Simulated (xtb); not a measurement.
xtb was given this input:
```
$ xtb mol.xyz --gfn 1 --uhf 1 --etemp 3000 --json

# file mol.xyz
14

C      2.39287864    -0.22825278    -0.04182520
C      0.94472545    -0.38108691    -0.48518080
C      0.02179908     0.62178197     0.24243653
C     -1.39310057     0.50801669    -0.17086519
O     -2.15903748    -0.41259035     0.50925971
H      3.02825774    -0.94199644    -0.56186957
H      2.75476879     0.77485085    -0.25788138
H      2.48460822    -0.40246123     1.02792542
H      0.59718513    -1.39334774    -0.27242075
H      0.86967313    -0.21746926    -1.56246987
H      0.08492459     0.43710470     1.31592344
H      0.38065397     1.63339610     0.03535177
H     -1.69534850     0.76633321    -1.17424414
H     -3.03023866    -0.47844112     0.10821545
```

Task: Estimate the dipole moment that GFN1-xTB (xtb) returns for this input.

Result: 1.94 D

Task: Give the Mulliken partial charges (in e, not the CM5 ones) in atom order at the level GFN1-xTB.

Result: C1 -0.09, C2 -0.04, C3 -0.05, C4 0.13, O5 -0.51, H6 0.03, H7 0.03, H8 0.03, H9 0.03, H10 0.02, H11 0.04, H12 0.02, H13 0.00, H14 0.35

Task: What is the computed total energy (a free energy at this electronic temperature) (GFN1-xTB)?

Result: -17.9408 Eh
